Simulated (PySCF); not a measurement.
Species: C9H10O2.
Numbering: `[CH3:1][O:2][c:3]1[cH:4][cH:5][c:6]([C:7]([CH3:8])=[O:9])[cH:10][cH:11]1` (hydrogens: H12, H13, H14 on C1; H15 on C4; H16 on C5; H17, H18, H19 on C8; H20 on C10; H21 on C11)

Computed by this run: PySCF 2.14.0, PBE0-D3(BJ)/def2-SVP geometry optimisation, gas phase; density fitting, grid level 1; the optimiser is geomeTRIC in internal coordinates, started from a GFN2-xTB structure with every atom displaced at random (about 0.01 Å).

Geometry at step 3:
```
atom  x, y, z in Å
C1      3.8412   -0.2650    0.2315
O2      2.7329   -1.0821   -0.0314
C3      1.4997   -0.5550    0.0475
C4      0.4431   -1.4308   -0.2331
C5     -0.8565   -0.9539   -0.1921
C6     -1.1480    0.3844    0.1256
C7     -2.5295    0.9420    0.1787
C8     -3.6969    0.0187   -0.0796
O9     -2.7151    2.1143    0.4323
C10    -0.0823    1.2456    0.4041
C11     1.2283    0.7844    0.3656
H12     4.7298   -0.8970    0.1553
H13     3.9159    0.5527   -0.5105
H14     3.7954    0.1725    1.2445
H15     0.6744   -2.4689   -0.4834
H16    -1.6657   -1.6473   -0.4174
H17    -3.6432   -0.4096   -1.0916
H18    -4.6284    0.5896    0.0239
H19    -3.6990   -0.8219    0.6316
H20    -0.3115    2.2860    0.6484
H21     2.0406    1.4764    0.5863
```

Q: Give the atomic forces at this geometry.

A: 
```
atom  Fx (eV/Å)  Fy (eV/Å)  Fz (eV/Å)
  C1     -0.170      0.202     -0.079
  O2      0.031      0.004      0.111
  C3      0.109     -0.001     -0.093
  C4     -0.128      0.159      0.030
  C5     -0.141     -0.053     -0.003
  C6      0.029     -0.042     -0.026
  C7     -0.068     -0.003      0.032
  C8      0.019     -0.006      0.013
  O9      0.026     -0.004     -0.009
 C10      0.079     -0.172     -0.041
 C11      0.092      0.114      0.059
 H12      0.093     -0.100     -0.017
 H13      0.042     -0.033      0.092
 H14      0.027     -0.014     -0.020
 H15     -0.030      0.058      0.014
 H16     -0.108     -0.060     -0.016
 H17      0.009     -0.019     -0.033
 H18      0.036     -0.010      0.001
 H19     -0.001      0.003     -0.002
 H20      0.020     -0.037     -0.008
 H21      0.034      0.014     -0.005
```

The largest, 0.28 eV/Å, acts on C1; the rms over all components is 0.070 eV/Å. The forces sum to zero within rounding, as they must for an isolated molecule in no field.

Q: Give the force on C1 in Eh/bohr and in nN.

A: 0.275 eV/Å ÷ 51.422 = 0.00536 Eh/bohr, and 0.275 eV/Å × 1.602 = 0.44 nN.

Q: How far is this geometry from the end of the optimisation?

A: 0.008 eV above it, and 0.017 Å rms away after alignment. The bonds farthest from their final lengths, with half the difference of the two atoms' forces along the bond (positive lengthens):

| bond | now (Å) | final (Å) | force along bond (eV/Å) |
| --- | --- | --- | --- |
| C1–H12 | 1.093 | 1.097 | +0.19 |
| C1–H13 | 1.107 | 1.104 | -0.14 |
| C5–H16 | 1.089 | 1.092 | -0.01 |
| C3–C4 | 1.401 | 1.403 | +0.03 |
| C5–C6 | 1.406 | 1.404 | -0.02 |

The angle farthest from its final value is C3–C4–C5, 119.1° against 120.2°.

The cost below is that of the whole optimisation. Time: 4.2 min wall; peak memory 0.91 GiB. Hardware: Arm Neoverse V1, one thread, shared host with 32 logical CPUs at a one-minute load of 21.
